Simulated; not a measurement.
All-electron atom: Os III in [Xe] 4f14 5d6. All-electron calculation, Dirac Kohn-Sham, PBEsol, spin-unpolarised, spherical densities, point nucleus; open shells are shared between the two j in proportion to 2j + 1; speed of light set to 13703.6 atomic units (100 times the physical value, a model run). Program: a radial shooting solver on a logarithmic mesh with Libxc functionals.

Normalised radial functions P(r) = r R(r) (large component), r in bohr:

r          4f5/2
0.001362  0.0000
0.001573  0.0000
0.001817  0.0000
0.002098  0.0000
0.002423  0.0000
0.002798  0.0000
0.003206  0.0000
0.003703  0.0000
0.004276  0.0000
0.004938  0.0000
0.005703  0.0000
0.006587  0.0000
0.007607  0.0000
0.008785  0.0001
0.01015   0.0001
0.01172   0.0002
0.01353   0.0003
0.01563   0.0005
0.01805   0.0008
0.02084   0.0014
0.02407   0.0023
0.0278    0.0039
0.03211   0.0064
0.03708   0.0105
0.04282   0.0169
0.04945   0.0270
0.05711   0.0423
0.06543   0.0637
0.07557   0.0966
0.08727   0.1434
0.1008    0.2079
0.1164    0.2941
0.1344    0.4045
0.1552    0.5397
0.1793    0.6966
0.2071    0.8673
0.2391    1.0389
0.2762    1.1940
0.3189    1.3138
0.3683    1.3811
0.4254    1.3849
0.4913    1.3241
0.5674    1.2067
0.6553    1.0475
0.7567    0.8652
0.874     0.6786
1.009     0.5039
1.166     0.3527
1.335     0.2374
1.542     0.1459
1.781     0.0831
2.057     0.0434
2.376     0.0206
2.744     0.0087
3.169     0.0033
3.659     0.0010
4.226     0.0003
4.881     0.0001
5.637     0.0000

4f5/2: eigenvalue -78.935 eV, 0 radial nodes, <r> = 0.541 bohr, 90 % of the charge inside 0.879 bohr.

The calculation behind this took 0.16 s of wall time on one thread (processor not recorded).
